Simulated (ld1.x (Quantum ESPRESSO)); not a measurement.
# Configuration tests for Ra (TM)

ld1.x (Quantum ESPRESSO) 7.5 input, shortened:

```
&input
   title='Ra', zed=88., rel=1, dft='PZ', iswitch=3,
   config='[Rn] 6d0 7s1.5 7p0.5'
 /
 &inputp
   pseudotype=2, tm=.true., lloc=2,
   nlcc=.true., rcore=1.70
 /
3
7S  1  0   1.50   0.00  3.00  3.00  0.0
6P  2  1   6.00   0.00  2.35  2.35  0.0
6D  3  2   0.00   0.00  4.80  4.80  0.0
 &test
   configts(1)='6p6 6d0 7s1.5 7p0.5'
 /
```

Occupied shells without a wave of their own: 7p. They enter only through the test configuration that unscreens the potential, and ld1.x also counts them in the model core charge.

Energies are relative to the spin-unpolarised reference configuration 6p6 6d0 7s1.5 7p0.5; without spin polarisation the order of configurations can differ from experiment. Spin-polarised rows fill each open shell by Hund’s rule, majority spin first. Not all tests gave a result: 3 of 9 tests not solved or not reliable. Left out of the table: 6p6 6d0 7s2 7p0 (solver errors, printed error -377 eV); 6p6 6d1 7s1 7p0 (solver errors, printed error -3.1 eV); 6p6 6d0 7s1.5 7p0.5 (spin-polarised) (pseudo-atom not self-consistent, printed error +824 meV).

ld1.x takes every shell without a wave as core, so the model core holds the 7p electrons as well and exchange and correlation see them twice. This cancels in the reference configuration, but the file is broken for other ones, and its errors say nothing about a proper core correction.

```csv
valence configuration,charge,ΔE all-electron (eV),error AE − PS (meV)
6p6 6d0 7s1 7p0,+1,4.446,-110
6p6 6d0 7s0 7p0,+2,14.802,-268
6p6 6d1 7s0 7p0,+1,6.125,-114
6p6 6d0 7s1 7p1,0,1.245,-4.3
6p6 6d0 7s0 7p1,+1,7.631,-6.8
6p6 6d0 7s1 7p0 (spin-polarised),+1,4.309,-118
```

Levels in the configuration 6p6 6d0 7s0 7p1:

```csv
level,all-electron (eV),pseudo (eV)
6p,-23.609,-23.566
7p,-5.462,-5.544
```

Note: ghost state, extra bound levels that the all-electron valence spectrum of the same l lacks: s at -4.3 eV. A true bound ghost makes a file unfit for plane-wave use.

The run behind this took 2.7 s of wall time on one thread (processor not recorded).
